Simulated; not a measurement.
`OC(O)(F)N[SiH3]` + `O[SiH](O)Br` → `O[SiH](Br)O[SiH3]` + `NC(O)(O)F`  (ligand exchange at the Si–N bond)

Isolated molecules relaxed with PBE0-D4/def2-TZVP; ΔE leaves out vibrations. CBS: MP2 limit from def2 TZ/QZ plus the TZ coupled-cluster correction, frozen cores. DFT in def2-TZVPP. B3LYP here is the variant with VWN-RPA as its local correlation; programs differ in this. For Br outer-core shells are correlated without core-valence functions, which leaves a few kJ/mol of doubt a bond. Scalar relativity is left out up to krypton. One conformer a species, not always the lowest.

```csv
level,ΔE (kJ/mol),difference from CCSD(T)/CBS
PBE-D4,-55.4,7.9
r2SCAN-D4,-61.2,2.1
PBE0-D4,-58.9,4.4
B3LYP-D4,-64.4,-1.1
ωB97X-V,-61.6,1.7
ωB97M-V,-60.5,2.8
B2PLYP,-64.4,-1.1
HF/def2-TZVPP,-76.5,-13.2
MP2/def2-TZVPP,-62.0,1.3
SCS-MP2/def2-TZVPP,-65.0,-1.7
CCSD/def2-TZVPP,-65.0,-1.7
CCSD(T)/def2-TZVPP,-63.0,0.3
HF/def2-QZVPP,-77.8,-14.5
SCS-MP2/def2-QZVPP,-65.5,-2.2
HF/CBS(def2),-78.0,-14.7
MP2/CBS(def2),-62.2,1.1
CCSD(T)/CBS,-63.3,0
```

Largest T1 diagnostic among the species: 0.011.

From PBE to PBE0 (25 % exact exchange), in def2-TZVPP and without D4, ΔE moves by −3.2 kJ/mol. In def2-TZVPP, CCSD(T) changes the Hartree–Fock value by +13.5 kJ/mol (the triples alone add +1.9 kJ/mol) and MP2 changes it by +14.5 kJ/mol.

CCSD(T)/CBS has its own doubt, a few kJ/mol and more with outer-core shells, so smaller differences from it don't rank the levels.

Wall-clock times of runs on species here (7 to 12 atoms): PBE-D4/def2-TZVPP single point (4 runs), 2.4 to 3.6 s each; B3LYP-D4/def2-TZVPP single point (4 runs), 3.8 to 6 s each; MP2/def2-QZVPP single point (4 runs), 20 to 31 s each; CCSD(T)/def2-TZVPP single point (4 runs), 82 s to 6.2 min each. They ran on 2 to 4 threads of AMD EPYC 7B13 or Arm Neoverse V1 (where recorded). Some hosts were shared, so the times are rough. The program was a development build.
